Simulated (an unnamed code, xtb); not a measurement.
GFN2-xTB against PBE0-D3(BJ) for [SeF3]+, multiplicity 1. Each level is taken at its own relaxed geometries (xtb for GFN2-xTB; the unnamed code for the rest; where no basis is named, def2-TZVP; correlated levels with the program's default frozen cores; DFT functionals carry a dispersion term only where D3 is named).

The structure compared is the lowest at PBE0-D3(BJ) among those that both levels reach and that pass the checks made (modes over 15 cm⁻¹, clear bonding, no singlet with degenerate open orbitals and, where defined, T1 under 0.022 for singlets or 0.03 for open shells and <S²> within 0.1 of the pure value). Its geometry at PBE0-D3(BJ):

```xyz
4

Se    -0.1125     0.2634     0.5468
F     -1.1740    -0.8410    -0.0687
F      0.0236     1.2002    -0.8057
F      1.2630    -0.6227     0.3277
```
Charge +1, spin multiplicity 1.

```csv
quantity,GFN2-xTB,PBE0-D3(BJ),MP2,GFN2-xTB − PBE0-D3(BJ)
mean F–Se bond (Å),1.665,1.651,1.648,+0.014
highest mode (cm⁻¹),574,837,845,-263
harmonic zero-point energy (kcal/mol),3.41,4.89,4.97,-1.48
```

The ab initio and DFT runs are restricted. MP2 started from a stationary point reached with PBE0-D3(BJ)/def2-TZVP. Only some starts were tried; other isomers or loose complexes may lie lower. Modes are matched by rank, not by symmetry. 

PBE0-D3(BJ) is itself an approximate functional, so these are differences between two approximations. Differences are taken before rounding.
Bonds are judged by distance (1.2 times the sum of covalent radii, 1.32 for bridging hydrogen, 1.5 where pieces are held stiffly; atoms across a flat four-ring of two O, N, S or halogen bridges, and doubly bridged s-block atoms, are not joined).
